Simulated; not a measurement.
Program: an electronic-structure code.

Input file:

```yaml
crystal:
  periodic: [false, false, false]
  atoms:
    - { symbol: B, position_ang: [0.260485, 1.371033, -0.283849] }
    - { symbol: C, position_ang: [-0.749075, 0.253713, 0.030777] }
    - { symbol: C, position_ang: [-2.069105, 0.609001, 0.07698] }
    - { symbol: S, position_ang: [-0.353227, -1.456858, 0.381793] }
    - { symbol: C, position_ang: [1.458469, -1.481972, 0.145606] }
    - { symbol: H, position_ang: [1.420102, 1.204155, -0.291277] }
    - { symbol: H, position_ang: [-0.154822, 2.442078, -0.521778] }
    - { symbol: H, position_ang: [-2.876396, -0.099398, 0.317268] }
    - { symbol: H, position_ang: [-2.382013, 1.641575, -0.121655] }
    - { symbol: H, position_ang: [1.751046, -1.179469, -0.871794] }
    - { symbol: H, position_ang: [1.786125, -2.520305, 0.304803] }
    - { symbol: H, position_ang: [1.985311, -0.838552, 0.867227] }
magnetization:
  spin_polarized: true
basis:
  gaussian: { orbitals: STO-3G }
hamiltonian:
  xc: b3lyp
  dispersion: d4
md:
  timestep: -0.5
  n_steps: 25
  ensemble: nve
  temperature: 2000.0
  initial_velocities: maxwell_boltzmann
  seed: 275066
```

Run as:

```bash
$ dft run input.yaml --threads 1 --pin off --max-ram 2048MiB --backend cpu --events-out ev --progress --plain --runs-dir out
```

Q: What happens when this is run?

A: The program refused the input.

```
Error: invalid value for `md.timestep`: must be finite and > 0; got -0.5 fs
```

The B3LYP-D4/STO-3G dynamics run behind this (12 atoms in its input) lasted 0.02 s of wall time on one thread of Arm Neoverse V1. The host was shared, so the time is rough. The program was a development build.
